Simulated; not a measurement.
The gradient vanishes at this geometry of [BH2]+.

```xyz
3

B     -0.0033    -0.2608    -0.6559
H     -0.7412     0.1104     0.3394
H      0.7444     0.1504     0.3165
```
Charge +1, spin multiplicity 3.

Task: Minimum or saddle, according to B3LYP (VWN5)/def2-TZVP, unrestricted as run?

Result: Minimum. Harmonic wavenumbers (cm⁻¹): 884, 1670, 2121. At this level the state lies 92.6 kcal/mol above the end found at multiplicity 1. At this point <S²> = 2.00.
